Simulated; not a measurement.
```yaml
crystal:
  periodic: [false, false, false]
  atoms:
    - {symbol: Ga, position_ang: [0.142248, 0.236653, -0.000591]}
    - {symbol: H, position_ang: [3.537436, -0.191042, 0.032094]}
    - {symbol: H, position_ang: [-1.828373, 3.034193, -0.041824]}
    - {symbol: F, position_ang: [-1.851334, -3.079805, 0.010299]}
basis:
  gaussian: {orbitals: 6-31G}
hamiltonian: {xc: {name: PBE0}, dispersion: d3bj}
scf: {omitted_lower_state_checks: [starts]}
```

```sh
$ dft run in.yaml --threads 4 --pin off --events-out ev --progress --plain --max-ram 3916MiB
```

Shortened log:

```
Functional definition: PBE0
398 factors; integrals over basis functions are off by at most 6.2e-4 eV
mean field evaluation 1: about -55091.2211 eV, gradient 4.9e1 eV
mean field evaluation 2: about -54769.6165 eV, gradient 1.4e2 eV
mean field evaluation 4: about -55091.9931 eV, gradient 4.3e1 eV
mean field evaluation 8: about -55091.9940 eV, gradient 4.3e1 eV
mean field evaluation 16: about -55097.2025 eV, gradient 8.3e-5 eV
mean field -55097.20247782 eV, -2024.7848448349 hartree, gradient 4.9e-6 eV, S^2 0.000000; 0 other end points of the search recorded, 0 dependent functions left out
reference -55097.20251107 eV, -2024.7848460565 hartree; 21, 21 occupied and 21, 21 virtual orbitals, 398 factors
Total energy: -55097.23640064 eV, -2024.7860914753 hartree
Checks for a lower state left out: starts
```

Question: What is wrong with this run?

Answer: The geometry is stretched to more than twice its size. The calculation finished and met its thresholds. The result belongs to that input, not to the species as meant.

Timing: the run behind this (4 atoms in its input) took 0.5 s of wall time on 4 threads of Arm Neoverse V1. The host was shared, and the program was a development build.
